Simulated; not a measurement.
Calculated with an electronic-structure code (gas phase, PBE0-D4/def2-TZVP geometries, no zero-point term in ΔE). CCSD(T)/CBS adds triple-zeta CCSD(T) − MP2 to the extrapolated MP2 energy (def2 sets, frozen cores). This one scheme is used for every species. DFT in def2-TZVPP. Each species was taken in one conformer, which may not be the lowest. Close contacts that the SMILES don't draw, and that count in the energies: Cl···B 2.37 Å in `BC(=O)CCl`.

Consider the ligand exchange at a B–C bond: `BC(=O)CCl` + `OCCO` → `BOCCO` + `O=CCCl`.

`BC(=O)CCl`:

```xyz
9

B     0.997    0.292    0.867
C     0.420   -0.567   -0.341
O     0.939   -1.459   -0.959
C    -0.993   -0.079   -0.647
Cl   -1.164    1.220    0.590
H     0.946   -0.155    1.973
H     1.709    1.221    0.631
H    -1.095    0.361   -1.638
H    -1.759   -0.834   -0.476
```

`OCCO`:

```xyz
10

O    -0.646   -1.574    0.074
C    -0.787   -0.229   -0.308
C     0.195    0.655    0.426
O     1.526    0.216    0.211
H     0.301   -1.742    0.128
H    -0.645   -0.111   -1.395
H    -1.812    0.075   -0.077
H     0.028    0.579    1.502
H     0.064    1.705    0.132
H     1.774    0.427   -0.693
```

`BOCCO`:

Z-matrix (Å, degrees):
```
C
O 1 1.415
C 1 1.517 2 109.7
H 1 1.093 2 108.2 3 119.5
H 1 1.097 2 110.2 3 -121.9
B 2 1.340 1 122.2 3 109.4
O 3 1.407 1 111.5 2 175.1
H 3 1.092 1 109.4 2 57.2
H 3 1.099 1 109.6 2 -60.4
H 6 1.204 2 120.1 1 1.7
H 6 1.196 2 117.0 1 -178.4
H 7 0.960 3 108.8 1 69.8
```

`O=CCCl`:

Z-matrix (Å, degrees):
```
C
C 1 1.509
Cl 1 1.772 2 111.0
H 1 1.093 2 108.9 3 118.6
H 1 1.089 2 110.2 3 -121.6
O 2 1.196 1 122.3 3 151.3
H 2 1.109 1 115.3 3 -29.6
```

Problem. Is it downhill or uphill in electronic energy at CCSD(T)/CBS, and by how much? (An estimate is asked.)

Solution. The program gave: Downhill: ΔE = -136.6 kJ/mol.

Problem. What do these levels give: ωB97M-V, r2SCAN, MP2/def2-TZVPP, SCS-MP2/def2-TZVPP, SCS-MP2/def2-QZVPP, MP2/CBS(def2)? (Best estimate.)

Solution. The calculation gave: ωB97M-V -133.2, r2SCAN -125.9, MP2/def2-TZVPP -137.9, SCS-MP2/def2-TZVPP -143.8, SCS-MP2/def2-QZVPP -143.7, MP2/CBS(def2) -136.6 kJ/mol.

Largest T1 diagnostic among the species: 0.015.

The D4 term adds +4.5 kJ/mol with B3LYP and +2.1 kJ/mol with PBE0; it sums over pairs of atoms, weighted by their polarisabilities, and B3LYP, whose exchange is more repulsive, gets the larger term. In def2-TZVPP, CCSD(T) changes the Hartree–Fock value by +25.8 kJ/mol (the triples alone add +4.2 kJ/mol) and MP2 changes it by +25.8 kJ/mol.

B3LYP here is the variant with VWN-RPA as its local correlation; programs differ in this.

Wall-clock times of runs on species here (7 to 12 atoms): PBE0-D4/def2-TZVPP single point (4 runs), 1.9 to 3.2 s each on 2 to 4 threads; B97M-V/def2-TZVPP single point (2 runs), 7 to 12 s each on 2 threads; CCSD(T)/def2-QZVPP single point, 20 s on one NVIDIA H100 GPU, with 2 threads; MP2/def2-QZVPP single point (3 runs), 11 to 37 s each on 2 to 4 threads; CCSD(T)/def2-TZVPP single point (4 runs), 11 s to 2.9 min each on 2 to 4 threads, plus one NVIDIA H100 GPU for one of the runs; PBE0-D4/def2-TZVP vibrational analysis (2 runs), 60 s to 2.4 min each on 2 threads. They ran on various AMD EPYC and Arm Neoverse processors. The hosts and some GPUs were shared, so the times are rough. The program was a development build.
